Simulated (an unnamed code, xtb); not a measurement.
One start relaxed at several levels (xtb for GFN2-xTB, else the unnamed code in def2-TZVP; the unnamed code runs unrestricted): GeH5Si (intended: SMILES [SiH2][GeH3]), torsions set: H3-Si1-Ge2-H5 = 60 deg.

```xyz
7

Si     0.1610     1.2397    -0.7130
Ge    -0.0203    -0.6008     0.6837
H     -1.1070     1.6529    -1.3162
H      1.1313     1.0804    -1.7964
H     -0.5390    -1.8337    -0.0057
H      1.2894    -1.0559     1.2613
H     -0.9156    -0.4825     1.8861
```
Charge 0, spin multiplicity 2.

Bonds are judged by distance (1.2 times the sum of covalent radii, 1.32 for bridging hydrogen, 1.5 where pieces are held stiffly; atoms across a flat four-ring of two O, N, S or halogen bridges, and doubly bridged s-block atoms, are not joined).

The multiplicity alone is fixed; the levels may sit in different spatial states.

| level | first stationary point | lowering from it (kcal/mol) | final structure | point group | Ge–Si bonds (Å) | Ge–H bonds (Å) | Si–H bonds (Å) | lowest mode (cm⁻¹) | rough cost (core-s, shared machine) |
|---|---|---|---|---|---|---|---|---|---|
| GFN2-xTB | minimum | 0.0 | same bonds | C1 | 2.317 | 1.502 to 1.507 | 1.465 | 63 | - |
| PBE | minimum | 0.0 | same bonds | Cs | 2.382 | 1.547 to 1.552 | 1.500 | 112 | 100 |
| PBE0 | minimum | 0.0 | same bonds | Cs | ___ | ___ | ___ | ___ | 200 |

Q: Estimate the withheld PBE0 entries.

A: 
- PBE0, Ge–Si bonds (Å): 2.372
- PBE0, Ge–H bonds (Å): 1.537 to 1.541
- PBE0, Si–H bonds (Å): 1.489
- PBE0, lowest mode (cm⁻¹): 116

GFN2-xTB: This xTB method has no spin polarisation; the multiplicity only sets the occupations.
PBE, PBE0: At the end point <S²> = 0.75.
